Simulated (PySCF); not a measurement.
Predicted microwave data (CAM-B3LYP/def2-SVPD in PySCF (dipole) on a GFN2-xTB geometry, gas phase) for one isomer of C5H5NO:

```
Rotational constants : A = 5906, B = 2713, C = 1859 MHz
Dipole components    : |μa| = 1.03 D, |μb| = 0.65 D, |μc| = 0.00 D
Inertial defect      : 0.00 u·Å²
κ                    : -0.58
```

Task: Which candidate fits, each taken in the one conformer that was computed?
A. `[CH2:1]=[C:2]=[C:3]=[CH:4][C:5]([NH2:6])=[O:7]` with C3–C4–C5–N6 0°
B. `[OH:1][c:2]1[cH:3][cH:4][cH:5][n:6][cH:7]1` with H–O1–C2–C3 180°
C. `[H]/[N:1]=[CH:2]\[c:3]1[cH:4][cH:5][cH:6][o:7]1` with N1–C2–C3–C4 0°

Result: B. It is Oc1cccnc1, an asymmetric top, point group Cs. The candidates at the same level (rigid rotor, commonest isotopes):

```
         SMILES  A (MHz)  B (MHz)  C (MHz)  μa (D)  μb (D)  μc (D)  Δ (u·Å²)  point group                        rotor
[H]/N=C\c1ccco1     8139     2066     1648    3.10    1.02    0.00      0.00           Cs               asymmetric top
  C=C=C=CC(N)=O     9358     1284     1129    4.26    2.17    0.00      0.00           Cs  near-prolate asymmetric top
      Oc1cccnc1     5906     2713     1859    1.03    0.65    0.00      0.00           Cs               asymmetric top
```

`[H]/N=C\c1ccco1` has A 38 % too high; `C=C=C=CC(N)=O` has A 58 % too high. In the right answer the mirror of this Cs structure is the ab plane, so μc vanishes by symmetry (the 0.01 D computed is a residue). No structure here is proved a minimum.

Timing: 3 timed runs behind this (TDDFT CAM-B3LYP/def2-SVPD; inputs of 12 atoms) needed 27 to 30 s of wall time each, on one thread (processor not recorded).
